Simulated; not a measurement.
Cost against result

Saddle point of CH5FOSi, closed shell (CH₅FOSi ([CH3][O][SiH2][F]) → CH₄OSi ([CH2]1[O][SiH2]1) + HF; bonds formed: Si1–C4, F2–H5; bonds broken: Si1–F2, C4–H5), PBE0-D4/def2-TZVP structure:

Si1  (-0.804, -0.367, 0.298)
F2  (-0.464, 1.603, 0.847)
O3  (0.128, -1.400, -0.587)
C4  (0.903, -0.147, -0.543)
H5  (0.291, 1.085, 0.245)
H6  (-0.905, -0.767, 1.711)
H7  (-2.043, 0.014, -0.397)
H8  (1.855, -0.289, -0.033)
H9  (1.038, 0.269, -1.542)
(Å)

Barriers are electronic and count from the start structure reached by relaxing down the imaginary mode.

Computed with an electronic-structure code (basis: as named in each row); correlated methods freeze the cores. B3LYP uses VWN-RPA correlation. Extrapolation: Hartree–Fock as exp(−7.88 √X), correlation as X^−2.97.

Times are rough, for one single point on 4 threads of a shared host (Arm Neoverse V1).

The estimate by CCSD(T) at an estimated basis limit (MP2 extrapolated from triple and quadruple zeta, plus CCSD(T) − MP2 in triple zeta) is 376.6 kJ/mol.

| method | basis | time (s) | barrier (kJ/mol) | method less estimate |
| --- | --- | --- | --- | --- |
| HF | STO-3G | under 1 | 511.8 | 135.2 |
| PBE-D4 | STO-3G | under 1 | 294.3 | -82.3 |
| SPW92 | def2-SVP | under 1 | 309.6 | -66.9 |
| B3LYP-D4 | 6-31G | under 1 | 381.1 | 4.5 |
| PBE-D4 | def2-SVP | under 1 | 323.5 | -53.1 |
| PBE0-D4 | def2-SVP | under 1 | 352.6 | -23.9 |
| SPW92 | def2-TZVPP | under 1 | 309.1 | -67.4 |
| PBE-D4 | def2-TZVPP | 1 | 323.6 | -53.0 |
| BLYP-D4 | def2-TZVPP | 1 | 351.9 | -24.7 |
| B3LYP-D4 | def2-TZVPP | 2 | 373.4 | -3.1 |
| PBE0-D4 | def2-TZVPP | 2 | 352.8 | -23.8 |
| BHLYP-D4 | def2-TZVPP | 2 | 407.9 | 31.3 |
| CCSD(T) | def2-SVP | 2 | 388.4 | 11.8 |
| CAM-B3LYP-D4 | def2-TZVPP | 2 | 380.7 | 4.2 |
| wB97M-V | def2-SVP | 2 | 364.1 | -12.5 |
| r2SCAN0-D4 | def2-TZVPP | 2 | 371.6 | -5.0 |
| r2SCAN-D4 | def2-TZVPP | 3 | 353.1 | -23.5 |
| RPA on PBE | def2-TZVPP | 3 | 371.6 | -5.0 |
| B2PLYP | def2-TZVPP | 3 | 377.7 | 1.1 |
| PBE-QIDH | def2-TZVPP | 3 | 372.9 | -3.7 |
| wB97X-V | def2-TZVPP | 4 | 369.9 | -6.7 |
| wB97M-V | def2-TZVPP | 5 | 364.5 | -12.1 |
| B97M-V | def2-TZVPP | 6 | 373.1 | -3.5 |
| MP2 | def2-QZVPP | 11 | 371.9 | -4.7 |
| CCSD(T) | def2-TZVPP | 43 | 378.3 | 1.7 |

All methods are single points on the PBE0-D4 structures.

T1 diagnostic: at most 0.014.

Labels in which every atom is bracketed show which atoms are joined, not bond orders.
